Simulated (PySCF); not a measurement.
Rows and methods have been separated. Pair them.

Species: C4HF5.
Structure used (PBE0-D3(BJ)/def2-SVP), in Å, numbered top down from 1:
```
atom  x, y, z in Å
F1     2.933    0.202    0.631
C2     1.807    0.442   -0.016
C3     0.654   -0.132    0.353
F4     0.597   -0.963    1.385
C5    -0.599    0.109   -0.341
F6    -0.514    0.927   -1.393
C7    -1.801   -0.400   -0.033
F8    -2.030   -1.203    0.967
F9    -2.878   -0.132   -0.718
H10    1.883    1.129   -0.859
```

The closed-shell ground state was solved 3 times with PySCF (density fitting, gas phase), always with PBE0, in these basis sets: STO-3G, def2-TZVP and pcSseg-0.

```tsv
row	total energy (Eh)	HOMO (eV)	LUMO (eV)	dipole (D)
P	-651.7853	-6.94	-1.04	1.02
Q	-642.4722	-3.02	2.61	0.58
R	-649.9923	-7.18	-1.41	1.31
```

Which basis belongs to which row?

P = def2-TZVP, Q = STO-3G, R = pcSseg-0. From the lowest total energy up: def2-TZVP (285 functions) 0 eV; pcSseg-0 (83 functions) +48.79 eV; STO-3G (46 functions) +253.42 eV.

One conformer stands for the species.

Wall times with 10 atoms in the input: PBE0/STO-3G NMR shielding, 3.5 s; PBE0/pcSseg-0 NMR shielding, 6.1 s; PBE0/def2-TZVP NMR shielding, 42 s. They ran on one thread of Arm Neoverse V2. The times give a sense of scale, and aren't a controlled comparison. The hosts were shared with other jobs.
